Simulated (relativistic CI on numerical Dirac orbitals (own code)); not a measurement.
**Energy levels of Es⁴⁵⁺**

Computed by Dirac-Coulomb-Breit CI, KLI orbitals optimised for each configuration, model QED (radiative potential, 1s self-energy scaled to tabulated hydrogen-like ionisation energies), unscaled Slater integrals (own radial code, finite nucleus).

Configurations in the expansion (outside the closed core [Ar] 3d10 4d10): 4s²4p⁶4f⁸, 4s²4p⁶4f⁷5s, 4s²4p⁵4f⁹, 4s4p⁶4f⁹, 4p⁶4f⁹5s. Levels of other configurations are missing.

The lowest level is 4s²4p⁶4f⁸ ⁵G6, with 32 % of that term; Hund's rules for 4s²4p⁶4f⁸ give ⁷F with J = 6, of which the calculation keeps J, while another term leads.

```csv
No.,Configuration,Term,J,E (cm⁻¹),%,Next component (%),Lifetime (s),jj configuration (%)
1,4s²4p⁶4f⁸,⁵G,6,0,32,22 ³H,,4f7/2^2 (87)
2,4s²4p⁶4f⁸,³F,4,14630,25,23 ⁵D,2.20e+04,4f7/2^2 (90)
3,4s²4p⁶4f⁸,³P,2,57777,25,19 ⁵D,3.76e+01,4f7/2^2 (83)
4,4s²4p⁶4f⁸,³P,0,114010,39,29 ⁵D,5.15e+00,4f7/2^2 (60)
5,4s²4p⁶4f⁸,⁷F,5,118364,43,28 ⁵G,1.68e-05,4f5/2^5 4f7/2^3 (86)
6,4s²4p⁶4f⁸,⁷F,6,128642,34,20 ³K,1.27e-05,4f5/2^5 4f7/2^3 (80)
7,4s²4p⁶4f⁸,⁷F,3,133569,30,25 ⁵D,1.35e-05,4f5/2^5 4f7/2^3 (88)
8,4s²4p⁶4f⁸,⁵D,1,158861,38,32 ⁷F,1.72e-05,4f5/2^5 4f7/2^3 (83)
9,4s²4p⁶4f⁸,⁵D,4,159176,26,23 ³H,1.36e-05,4f5/2^5 4f7/2^3 (86)
10,4s²4p⁶4f⁸,³M,10,165128,40,33 ⁵L,,4f5/2^5 4f7/2^3 (96)
11,4s²4p⁶4f⁸,³I,7,170925,27,22 ³K,3.29e-05,4f5/2^5 4f7/2^3 (97)
12,4s²4p⁶4f⁸,³K,8,186629,34,20 ⁵I,2.14e-02,4f5/2^5 4f7/2^3 (95)
13,4s²4p⁶4f⁸,³G,5,189626,21,16 ³H,2.25e-05,4f5/2^5 4f7/2^3 (93)
14,4s²4p⁶4f⁸,³L,9,195393,28,25 ⁵K,3.67e-03,4f5/2^5 4f7/2^3 (93)
15,4s²4p⁶4f⁸,³F,3,201854,19,19 ³G,2.73e-05,4f5/2^5 4f7/2^3 (91)
16,4s²4p⁶4f⁸,³H,6,203329,29,19 ³I,4.06e-04,4f5/2^5 4f7/2^3 (94)
17,4s²4p⁶4f⁸,³H,5,205047,24,21 ³G,1.41e-05,4f5/2^5 4f7/2^3 (97)
18,4s²4p⁶4f⁸,³F,2,214044,39,26 ⁵G,3.11e-05,4f5/2^5 4f7/2^3 (84)
19,4s²4p⁶4f⁸,³I,7,217328,30,21 ³K,2.44e-04,4f5/2^5 4f7/2^3 (95)
20,4s²4p⁶4f⁸,⁵P,2,233814,22,19 ³P,3.96e-05,4f5/2^5 4f7/2^3 (71)
21,4s²4p⁶4f⁸,⁵G,4,237044,21,18 ³F,3.04e-05,4f5/2^5 4f7/2^3 (68)
22,4s²4p⁶4f⁸,⁵D,3,240116,29,16 ³F,3.46e-05,4f5/2^5 4f7/2^3 (88)
23,4s²4p⁶4f⁸,⁵H,6,245439,23,22 ³H,6.62e-05,4f5/2^5 4f7/2^3 (83)
24,4s²4p⁶4f⁸,³H,4,248745,34,21 ¹G,2.03e-04,4f5/2^5 4f7/2^3 (90)
25,4s²4p⁶4f⁸,³F,2,251822,22,16 ³D,1.54e-05,4f5/2^5 4f7/2^3 (71)
26,4s²4p⁶4f⁸,³K,8,251835,34,21 ⁵K,6.72e-04,4f5/2^5 4f7/2^3 (89)
27,4s²4p⁶4f⁸,⁷F,4,262267,38,20 ⁵D,7.63e-06,4f5/2^4 4f7/2^4 (78)
28,4s²4p⁶4f⁸,³H,5,263322,24,20 ³I,3.47e-05,4f5/2^5 4f7/2^3 (73)
29,4s²4p⁶4f⁸,³P,0,276051,42,30 ⁵D,1.33e-05,4f5/2^4 4f7/2^4 (38)
30,4s²4p⁶4f⁸,⁵F,1,277066,28,27 ³D,1.59e-05,4f5/2^5 4f7/2^3 (79)
31,4s²4p⁶4f⁸,⁷F,6,282411,22,22 ³H,6.48e-06,4f5/2^4 4f7/2^4 (81)
32,4s²4p⁶4f⁸,³P,2,283377,39,30 ⁷F,6.60e-06,4f5/2^4 4f7/2^4 (71)
33,4s²4p⁶4f⁸,³I,7,284818,31,21 ⁵I,1.66e-04,4f5/2^5 4f7/2^3 (89)
34,4s²4p⁶4f⁸,⁷F,5,292183,29,26 ³G,8.54e-06,4f5/2^4 4f7/2^4 (64)
35,4s²4p⁶4f⁸,¹S,0,296528,36,28 ⁷F,9.19e-06,4f5/2^4 4f7/2^4 (63)
36,4s²4p⁶4f⁸,³F,3,299454,35,19 ¹F,3.78e-05,4f5/2^5 4f7/2^3 (87)
37,4s²4p⁶4f⁸,⁵H,7,305293,42,31 ⁵L,1.25e-05,4f5/2^4 4f7/2^4 (95)
38,4s²4p⁶4f⁸,³I,6,306993,24,20 ¹I,3.44e-05,4f5/2^5 4f7/2^3 (56)
39,4s²4p⁶4f⁸,⁵L,10,310906,41,29 ³O,1.45e-05,4f5/2^4 4f7/2^4 (95)
40,4s²4p⁶4f⁸,⁵L,9,314140,52,23 ³M,1.57e-05,4f5/2^4 4f7/2^4 (91)
41,4s²4p⁶4f⁸,³D,1,315767,68,10 ⁵D,5.01e-05,4f5/2^5 4f7/2^3 (84)
42,4s²4p⁶4f⁸,⁵L,8,315966,44,23 ³K,1.77e-05,4f5/2^4 4f7/2^4 (94)
43,4s²4p⁶4f⁸,⁵D,3,321311,17,15 ³D,6.74e-06,4f5/2^4 4f7/2^4 (78)
44,4s²4p⁶4f⁸,³G,4,323297,26,21 ³H,2.37e-05,4f5/2^5 4f7/2^3 (57)
45,4s²4p⁶4f⁸,⁵I,4,323783,26,17 ³H,7.31e-06,4f5/2^4 4f7/2^4 (89)
```

Energies count from the lowest computed level; lifetimes are radiative, by E1, M1, E2, M2 decay to levels of this space only; some are left blank where a channel outside the calculation adds to the decay or the decay crosses a small, uncertain gap. Filled j subshells are mostly left out of the jj labels.

The mean weight of the leading LS term, summed over parents, in these 45 levels is 32 %, and that of the leading jj configuration (from the same eigenvectors) 82 %, so jj coupling describes them better and the LS labels are nominal.

At this charge energies of transitions that change n are usually good to better than 1 %, and those within a shell (Δn = 0) to a few per cent.

LS names give the leading component of a level, which can be under half, so a name can repeat, a term be missing and a line seem to break the LS rules.

Run time: the calculation behind this took 1.1 s on one thread (processor not recorded).
